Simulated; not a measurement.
`C[C@H]1CC[C@@H](O)CC1`. The species carries charge 0 and has multiplicity 1.

Z-matrix (Å, degrees):
```
C
C 1 1.518
H 1 1.093 2 111.4
H 1 1.093 2 111.4 3 -120.6
H 1 1.095 2 110.7 3 119.7
C 2 1.525 1 111.7 3 -57.9
C 2 1.525 1 111.7 3 178.5
H 2 1.100 1 108.4 3 60.3
C 6 1.523 2 112.2 1 -179.3
H 6 1.094 2 110.0 1 57.8
H 6 1.100 2 108.9 1 -57.2
C 7 1.523 2 112.2 1 179.3
H 7 1.094 2 110.0 1 -57.8
H 7 1.100 2 108.9 1 57.2
C 9 1.524 6 112.0 2 55.3
H 9 1.093 6 110.8 2 177.3
H 9 1.096 6 109.2 2 -64.9
H 12 1.093 7 110.8 2 -177.3
H 12 1.096 7 109.2 2 64.9
O 15 1.419 9 111.7 6 71.1
H 15 1.094 9 109.2 6 -174.2
H 20 0.961 15 108.4 9 -62.3
```

(1) Give the diagnostics of a CCSD(T)/def2-TZVPP run (frozen core). (Best estimate.)

Answers

(1) Computed: T1 = 0.0095, largest single amplitude 0.008, largest double 0.010, (T) share of the correlation energy 3.9 %, 8 CCSD cycles. The RHF solution is stable towards an unrestricted one. T1 lies under the customary mark of 0.02 for closed shells.
